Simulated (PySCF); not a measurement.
Compound: C2H7ClSSi2.
Bonds: C1–C2 (double), C2–Si3, Si3–S4, S4–Si5, Si5–Cl6. Hydrogens: H7, H8 on C1; H9 on C2; H10, H11 on Si3; H12, H13 on Si5.

Computed geometry: GFN2-xTB, gas phase.

(1) List the bond lengths, angles and torsions at this level.

## Answers

(1) 
```
            bond  length (Å)   order
           C1=C2       1.325  double
          C2–Si3       1.875  single
          Si3–S4       2.168  single
          S4–Si5       2.135  single
         Si5–Cl6       2.013  single
           C1–H7       1.078  single
           C1–H8       1.079  single
           C2–H9       1.083  single
Si3–H10, Si3–H11       1.462  single
Si5–H12, Si5–H13       1.452  single
```

Bonds in one row agree within 0.01 Å and their mean is given. Orders are formal, as drawn. A selection of angles:
```
      angle  degrees
   C2–C1–H7    121.1
   C2–C1–H8    122.5
   H7–C1–H8    116.3
  C1–C2–Si3    125.0
   C1–C2–H9    119.0
  Si3–C2–H9    116.0
  C2–Si3–S4    106.1
 C2–Si3–H10    112.4
 S4–Si3–H10    106.9
H10–Si3–H11    110.8
 Si3–S4–Si5    104.6
 S4–Si5–Cl6    111.9
 S4–Si5–H12    103.2
 S4–Si5–H13    109.3
Cl6–Si5–H12    110.3
Cl6–Si5–H13    107.9
H12–Si5–H13    114.4
```

Dihedral angles: C1–C2–Si3–S4 4° (synperiplanar); C2–Si3–S4–Si5 -174° (antiperiplanar); Si3–S4–Si5–Cl6 60° (synclinal). The mirror-image conformer, all signs reversed, is as good.

Si5 (chlorine-bound silicon) is distorted tetrahedral (angles from 103.2° to 114.4°). Si3 (SiH2 silicon) is tetrahedral (angles from 106.1° to 112.4°). The 2 S–Si bonds span 2.135 Å (S4–Si5, drawn single) to 2.168 Å (Si3–S4, drawn single), a spread of 0.033 Å. Of the pairs four or more bonds apart, S4···H7 is among the closest relative to their van der Waals radii: 2.81 Å, 94 % of the sum of Bondi's values.

Point group: C1 (no symmetry element, even within 0.4 Å). Not checked by GFN2-xTB frequencies. The numbers are those of one conformer.

Cost: the TDDFT wB97X-D/def2-SVPD run behind this (13 atoms in its input) needed 16 s on one thread (processor not recorded).
